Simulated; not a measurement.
The structure below was handed to an optimiser as a first guess. Ti(OH)4 (intended: bonds 4 H–O, 4 O–Ti), torsions set: O2-Ti1-O4-H5 = 180 deg, O2-Ti1-O6-H7 = 90 deg.

```xyz
9

Ti     0.1052    -0.0165    -0.0836
O      1.4477    -0.3003    -1.1260
H      2.3781    -0.1046    -1.2491
O      0.5892     0.1247     1.5683
H      0.0561     0.2820     2.3533
O     -0.6424     1.4973    -0.5102
H     -1.3520     1.5839    -1.1548
O     -1.0903    -1.2702    -0.2483
H     -1.4914    -1.7962     0.4506
```
Charge 0, spin multiplicity 3.

Level of theory: PBE/def2-TZVP, unrestricted.

After 40 energy evaluations the energy has fallen by 57.6 kcal/mol and the intended bonds are there. The end point (C1): minimum. The set torsions now read -171, 139°.

Final geometry:
```xyz
9

Ti     0.1878     0.1711    -0.2594
O      1.6073    -0.5568    -1.1441
H      2.2024    -0.3633    -1.8808
O      0.1309    -0.1487     1.7505
H     -0.6972     0.1159     2.1959
O     -0.4933     1.7710    -0.7623
H     -1.2070     2.3941    -0.9453
O     -1.0830    -1.2934     0.3413
H     -0.6476    -2.0899     0.7043
```

At the end point <S²> = 2.01. The multiplicity was held at 3; other spin states were not computed. Ti(OH)4 is a d0 compound with a closed-shell singlet ground state, so this is a minimum of an excited, oxygen-to-titanium charge-transfer triplet, not the ground-state structure. Bonds are judged by distance (1.2 times the sum of covalent radii, 1.32 for bridging hydrogen, 1.5 where pieces are held stiffly; atoms across a flat four-ring of two O, N, S or halogen bridges, and doubly bridged s-block atoms, are not joined).
